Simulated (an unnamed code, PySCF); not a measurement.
The unnamed code was given this input:
Unnamed-code input:
```yaml
crystal:
  periodic: [false, false, false]
  atoms:
    - {symbol: N, position_ang: [2.30611278, -0.37368377, 0.31850955]}
    - {symbol: C, position_ang: [0.90316781, -0.14061152, 0.11221571]}
    - {symbol: C, position_ang: [0.35524328, 1.05773136, 0.53014933]}
    - {symbol: C, position_ang: [-1.07583796, 1.26684553, 0.37770631]}
    - {symbol: C, position_ang: [-1.84035512, 0.27071353, -0.19415680]}
    - {symbol: C, position_ang: [-1.29183375, -0.92008430, -0.62417739]}
    - {symbol: C, position_ang: [0.13891277, -1.13258749, -0.47328697]}
    - {symbol: H, position_ang: [2.67176231, -0.99965113, -0.39248319]}
    - {symbol: H, position_ang: [2.82005029, 0.50174578, 0.29534185]}
    - {symbol: H, position_ang: [0.97376850, 1.83035100, 0.97826414]}
    - {symbol: H, position_ang: [-1.51633033, 2.20195286, 0.71122039]}
    - {symbol: H, position_ang: [-2.91550490, 0.43071945, -0.31162941]}
    - {symbol: H, position_ang: [-1.90147736, -1.69761168, -1.07526134]}
    - {symbol: H, position_ang: [0.58915985, -2.06376258, -0.80572037]}
basis:
  gaussian:
    orbitals: STO-3G
total_charge: -1
magnetization: {spin_polarized: true, initial_magnetization: 1}
correlation: {method: mp2, electrons: outside_noble_gas}
accuracy: high
```

Problem. Convert this to an input for PySCF.

Solution. One answer among several that fit: 
```python
from pyscf import gto, scf, mp

mol = gto.M(
    atom='''
N     2.30611278   -0.37368377    0.31850955
C     0.90316781   -0.14061152    0.11221571
C     0.35524328    1.05773136    0.53014933
C    -1.07583796    1.26684553    0.37770631
C    -1.84035512    0.27071353   -0.19415680
C    -1.29183375   -0.92008430   -0.62417739
C     0.13891277   -1.13258749   -0.47328697
H     2.67176231   -0.99965113   -0.39248319
H     2.82005029    0.50174578    0.29534185
H     0.97376850    1.83035100    0.97826414
H    -1.51633033    2.20195286    0.71122039
H    -2.91550490    0.43071945   -0.31162941
H    -1.90147736   -1.69761168   -1.07526134
H     0.58915985   -2.06376258   -0.80572037
''',
    basis='sto-3g',
    charge=-1,
    spin=1,
    verbose=3,
)

mf = scf.UHF(mol)
mf.kernel()

pt = mp.MP2(mf, frozen=7)
pt.kernel()
print('E(MP2) = %.10f' % pt.e_tot)
```

Both were run: the unnamed code gave -282.347865 Eh and PySCF -282.347866 Eh, 0.001 mEh apart.
